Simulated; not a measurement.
Ag(CNMe)Cl (C₂H₃AgClN). The state is a triplet with charge 0. Geometry PBE0-D4/def2-SVP, that of the neutral singlet; atoms count from 1.

Cartesian coordinates in Å:
```
Ag 0.320 -2.569 1.060
C 0.088 -0.716 0.295
N -0.042 0.353 -0.143
C -0.205 1.644 -0.679
H 0.497 1.791 -1.511
H -0.009 2.396 0.098
H -1.234 1.765 -1.048
Cl 0.584 -4.664 1.928
```

In the def2 sets Ag takes a core potential; there is no spin–orbit coupling. At PBE0-D4/def2-TZVP a singlet of charge 0 lies 5.02 eV below the triplet at the same geometry.

Problem. Estimate the Mulliken populations from the PBE0/def2-TZVP orbitals of the program.

Solution. 
| atom | charge (e) | spin (α − β) | d electrons |
| --- | --- | --- | --- |
| Ag1 | 0.36 | 1.07 | 9.48 |
| C2 | -0.34 | 0.40 | – |
| N3 | 0.07 | 0.19 | – |
| C4 | -0.26 | -0.03 | – |
| H5 | 0.15 | 0.03 | – |
| H6 | 0.16 | 0.00 | – |
| H7 | 0.15 | 0.03 | – |
| Cl8 | -0.28 | 0.30 | – |
Mulliken values and Mayer orders depend strongly on the basis.

Problem. Where does the spin sit?

Solution. Summed by element: Ag 1.07, C 0.37, N 0.19, H 0.06, Cl 0.30, of 2 unpaired in all. Largest on single atoms: Ag1 1.07, C2 0.40, Cl8 0.30.

Problem. And the Mayer bond orders between bonded heavy atoms (over 0.3)?

Solution. Ag1–C2 1.04 (2.02 Å); Ag1–Cl8 0.91 (2.28 Å); C2–N3 2.17 (1.16 Å); N3–C4 0.96 (1.41 Å).
